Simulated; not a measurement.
Reaction (cleavage of the Ge–Si bond): `O[SiH]([GeH3])[CH2][GaH2]` + `OC(F)(F)F` → `FC(F)(F)[O][GeH3]` + `O[SiH2][CH2][GaH2]`

Isolated molecules relaxed with PBE0-D4/def2-TZVP; ΔE leaves out vibrations. CCSD(T)/CBS is the MP2 limit (def2-TZVPP, def2-QZVPP) plus CCSD(T) − MP2 in def2-TZVPP, frozen cores. DFT in def2-TZVPP. B3LYP here is the variant with VWN-RPA as its local correlation; programs differ in this. For Ga, Ge outer-core shells are correlated without core-valence functions, which leaves a few kJ/mol of doubt a bond. Scalar relativity is left out up to krypton. One conformer a species, not always the lowest. Close contacts that the SMILES don't draw, and that count in the energies: Ga···O 2.24 Å in `O[SiH]([GeH3])[CH2][GaH2]`; Ga···O 2.24 Å in `O[SiH2][CH2][GaH2]`.

Task: Is it downhill or uphill in electronic energy at CCSD(T)/CBS, and by how much? (Best estimate.)

Result: Computed: Downhill: ΔE = -18.6 kJ/mol.

Task: What do these levels give: B3LYP-D4, r2SCANh-D4, B3LYP, r2SCAN0, HF/def2-SVP, CCSD/def2-TZVPP? (An estimate is asked.)

Result: The calculation gave: B3LYP-D4 -20.6, r2SCANh-D4 -16.1, B3LYP -25.0, r2SCAN0 -17.2, HF/def2-SVP -43.1, CCSD/def2-TZVPP -25.1 kJ/mol.

Largest T1 diagnostic among the species: 0.013.

The D4 term adds +4.4 kJ/mol with B3LYP and +2.8 kJ/mol with PBE0; it sums over pairs of atoms, weighted by their polarisabilities, and B3LYP, whose exchange is more repulsive, gets the larger term. Leaving LDA and LC-ωPBE aside and taking each functional with its dispersion term where it has one, the values, not all of them listed here, spread over 23.9 kJ/mol, from B2PLYP to PBE-D4. LDA lies +4.7 kJ/mol from PBE without D4.

Wall times of runs on species here (6 to 14 atoms): PBE-D4/def2-TZVPP single point (4 runs), 1.4 to 7.5 s each on 2 to 4 threads, plus one NVIDIA H100 GPU for one of the runs; PBE0-D4/def2-TZVP vibrational analysis (4 runs), 60 s to 3.1 min each on 2 to 4 threads, plus one NVIDIA H100 GPU for 2 of the runs. They ran on AMD EPYC 7R13 or Arm Neoverse V1 (where recorded). Some hosts and some GPUs were shared with other jobs. The program was a development build.
